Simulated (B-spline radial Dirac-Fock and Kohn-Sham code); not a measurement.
**X-ray scattering factor of Bk⁴⁺**

System: the Bk⁴⁺ ion, [Rn] 5f7, inside a Watson sphere of charge -4 and radius 2.4 Å (a model of the Madelung potential; inside it an electron's potential energy is raised by 24.0 eV).

The computed values come from a radial B-spline solver: relativistic Hartree-Fock (Dirac-Fock) wave functions, averaged over the configuration. f₀ is the Fourier transform of the spherical electron density, S the Waller-Hartree incoherent function, and s = sin θ/λ.

```csv
s (Å⁻¹),f₀,S
0,93.000,0.000
0.05,92.169,0.865
0.1,89.809,3.126
0.15,86.272,6.061
0.2,82.018,9.079
0.25,77.489,11.946
0.3,73.023,14.664
0.35,68.828,17.258
0.4,64.995,19.715
0.45,61.533,22.012
0.5,58.408,24.154
0.6,52.982,28.090
0.7,48.384,31.731
0.8,44.412,35.131
0.9,40.948,38.294
1,37.905,41.233
1.1,35.204,43.944
1.2,32.774,46.410
1.4,28.516,50.602
1.6,24.881,54.008
1.8,21.813,56.938
2,19.314,59.591
2.5,15.244,65.447
3,13.019,70.284
3.5,11.328,74.031
4,9.734,76.851
5,7.099,80.797
6,5.573,83.520
```

f₀ starts at the number of electrons, 93, and has fallen to half at s ≈ 0.75 Å⁻¹. The sum of ⟨r²⟩ over the electrons is 45.73 bohr².
